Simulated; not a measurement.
The bohrium anion Bh-, 108 electrons, occupied as [Rn] 5f14 6d6 7s2. All-electron calculation, scalar-relativistic Kohn-Sham, LDA (Slater exchange, VWN5 correlation), spin-polarised, spherical densities, finite nucleus; open shells are filled with parallel spins first (spin-orbit coupling, left out, can overturn this in heavy ions); Fermi nuclear charge, rms radius 5.97 fm (estimated from 0.836 A^(1/3) + 0.57 fm); hard spherical wall at 4 bohr. Program: a radial shooting solver on a logarithmic mesh with Libxc functionals.

Normalised radial functions P(r) = r R(r), r in bohr:

r	6p down	7s down
0.0009666	0.0043	0.0470
0.001289	0.0067	0.0538
0.00172	0.0103	0.0602
0.002275	0.0158	0.0656
0.003035	0.0241	0.0689
0.004047	0.0366	0.0682
0.005398	0.0546	0.0614
0.0072	0.0797	0.0459
0.009603	0.1123	0.0198
0.01281	0.1506	-0.0166
0.01708	0.1872	-0.0579
0.02278	0.2062	-0.0912
0.03039	0.1828	-0.0963
0.04053	0.0918	-0.0536
0.05363	-0.0617	0.0321
0.07153	-0.2270	0.1200
0.0954	-0.2706	0.1238
0.1272	-0.0816	-0.0035
0.1697	0.2490	-0.1632
0.2263	0.3747	-0.1459
0.3019	0.0383	0.0946
0.4026	-0.4594	0.2613
0.537	-0.4608	0.0592
0.7163	0.1787	-0.3101
0.9477	0.8399	-0.3670
1.264	1.0157	0.0176
1.686	0.7301	0.5345
2.249	0.3565	0.8100
2.999	0.1173	0.6489
4	0.0000	0.0000

6p down: eigenvalue -23.830 eV, 4 radial nodes at r = 0.0484, 0.137, 0.308, 0.670 bohr, <r> = 1.35 bohr, 90 % of the charge inside 1.95 bohr. 7s down: eigenvalue 12.027 eV, 6 radial nodes at r = 0.0113, 0.0488, 0.127, 0.274, 0.562, 1.25 bohr, <r> = 2.36 bohr, 90 % of the charge inside 3.15 bohr.

Time and hardware: the run behind this took 0.36 s on one thread (processor not recorded).
